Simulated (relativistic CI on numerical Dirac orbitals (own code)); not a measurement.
## Level scheme of No9+

Computed by Dirac-Coulomb-Breit CI, separate exchange-only KLI orbitals for each configuration, QED by a radiative potential, unscaled Slater integrals (own radial code, finite nucleus).

Configurations in the expansion (outside the closed core [Kr] 4d10 4f14 5p6 5d10 6p6): 5s²5f⁷6s², 5s²5f⁹, 5s²5f⁸6s, 5s²5f⁶6s²7s, 5s²5f⁵6s²7s², 5s²5f⁷7s², 5f⁹6s². Levels of other configurations are missing.

```csv
No.,Configuration,Term,J,E (cm⁻¹),%,Next component (%),Lifetime (s)
41,5s²5f⁷6s²,⁶G°,3/2,77826.7,27,25 ⁶F°,5.04e-03
42,5s²5f⁷6s²,⁴H°,9/2,78483.8,27,18 ⁶G°,3.44e-03
43,5s²5f⁷6s²,⁴F°,5/2,79616.2,23,17 ⁶H°,2.21e-03
44,5s²5f⁷6s²,⁶F°,3/2,79727.3,18,16 ²P°,2.25e-03
45,5s²5f⁷6s²,⁴N°,17/2,80105.2,33,30 ⁴L°,3.97e-03
46,5s²5f⁷6s²,⁶F°,9/2,80581.0,21,21 ⁴G°,2.65e-03
47,5s²5f⁷6s²,⁶H°,7/2,81422.0,17,15 ⁴G°,1.96e-03
48,5s²5f⁷6s²,⁴I°,11/2,82349.3,23,19 ²I°,6.92e-03
49,5s²5f⁷6s²,⁶H°,15/2,82822.5,30,19 ²K°,5.24e-03
50,5s²5f⁷6s²,⁶G°,7/2,83208.0,26,18 ⁴G°,6.27e-03
51,5s²5f⁷6s²,⁴G°,11/2,83616.2,25,25 ⁴H°,3.07e-03
52,5s²5f⁷6s²,⁴D°,3/2,84344.8,43,14 ⁶F°,2.06e-03
53,5s²5f⁷6s²,⁴H°,13/2,84636.3,30,29 ⁴I°,1.50e-02
54,5s²5f⁷6s²,⁴K°,15/2,84798.5,33,32 ⁴I°,7.28e-03
55,5s²5f⁷6s²,⁴L°,19/2,84913.2,51,27 ⁴N°,1.84e-02
56,5s²5f⁷6s²,²H°,9/2,85199.3,22,20 ⁴I°,5.55e-03
57,5s²5f⁷6s²,⁴D°,1/2,85886.4,75,14 ⁶F°,1.41e-02
58,5s²5f⁷6s²,⁴I°,13/2,86158.0,50,14 ²I°,6.46e-03
59,5s²5f⁷6s²,²F°,5/2,86370.0,21,18 ⁴G°,1.51e-03
60,5s²5f⁷6s²,²L°,17/2,86668.6,29,27 ⁴L°,4.79e-03
61,5s²5f⁷6s²,⁴H°,11/2,86786.4,28,17 ⁴I°,3.45e-03
62,5s²5f⁷6s²,⁴G°,9/2,86996.3,31,20 ⁴H°,6.79e-03
63,5s²5f⁷6s²,⁴G°,7/2,87144.5,35,15 ²F°,1.82e-03
64,5s²5f⁷6s²,⁴K°,13/2,87869.5,27,24 ⁴L°,4.82e-03
65,5s²5f⁷6s²,⁴G°,5/2,89086.8,53,13 ²F°,5.59e-03
66,5s²5f⁷6s²,⁴K°,11/2,90006.7,28,14 ²H°,3.56e-03
67,5s²5f⁷6s²,⁴L°,19/2,90515.0,27,27 ⁴M°,1.37e-02
68,5s²5f⁷6s²,²I°,13/2,90695.3,27,22 ⁶H°,2.86e-03
69,5s²5f⁷6s²,⁴G°,7/2,91271.3,32,19 ⁴F°,3.90e-03
70,5s²5f⁷6s²,⁴L°,17/2,91591.9,44,18 ⁴K°,5.66e-03
71,5s²5f⁷6s²,²Q°,23/2,91901.7,60,34 ⁴N°,7.60e-03
72,5s²5f⁷6s²,⁴D°,3/2,92296.0,39,23 ⁴F°,1.50e-03
73,5s²5f⁷6s²,⁴K°,13/2,92585.9,36,23 ²I°,2.63e-03
74,5s²5f⁷6s²,⁴K°,15/2,93272.2,22,22 ⁴I°,3.90e-03
75,5s²5f⁷6s²,⁶F°,7/2,93887.1,22,18 ²G°,2.11e-03
76,5s²5f⁷6s²,⁴D°,5/2,94080.7,45,25 ⁴P°,4.14e-03
77,5s²5f⁷6s²,⁴D°,1/2,94222.8,57,31 ⁶F°,1.15e-03
78,5s²5f⁷6s²,⁴H°,9/2,94864.1,22,18 ⁴F°,1.70e-03
79,5s²5f⁷6s²,²N°,21/2,96230.1,45,33 ⁴N°,7.47e-03
80,5s²5f⁷6s²,⁴I°,15/2,96342.1,34,17 ²L°,5.51e-03
81,5s²5f⁷6s²,²Q°,25/2,96946.6,100,,3.46e-02
82,5s²5f⁷6s²,⁴H°,13/2,97043.7,27,26 ⁴L°,2.64e-03
83,5s²5f⁷6s²,⁴G°,9/2,97639.2,28,23 ²G°,3.22e-03
84,5s²5f⁷6s²,⁴K°,11/2,97736.1,27,26 ⁴I°,3.39e-03
85,5s²5f⁷6s²,⁴D°,7/2,97771.4,19,16 ⁴G°,1.34e-03
```

Energies count from the lowest computed level; ° marks odd parity; lifetimes are radiative, by E1, M1, E2, M2 decay to levels of this space only.

The mean weight of the leading LS term, summed over parents, in these 45 levels is 34 %, and that of the leading jj configuration (from the same eigenvectors) 60 %, so jj coupling describes them better and the LS labels are nominal.

At this charge energies of transitions that change n are usually good to better than 1 %, and those within a shell (Δn = 0) to a few per cent. Terms inside the open d or f shell come out 10 to 20 % too wide with unscaled integrals. Levels and lines within the n = 5 or 6 shells can be off by up to 10 % or somewhat more, and those that change n by about 2 %, since core polarisation is missing.

LS names give the leading component of a level, which can be under half, so a name can repeat, a term be missing and a line seem to break the LS rules.

The calculation behind this needed 3 s of wall time on one thread (processor not recorded).
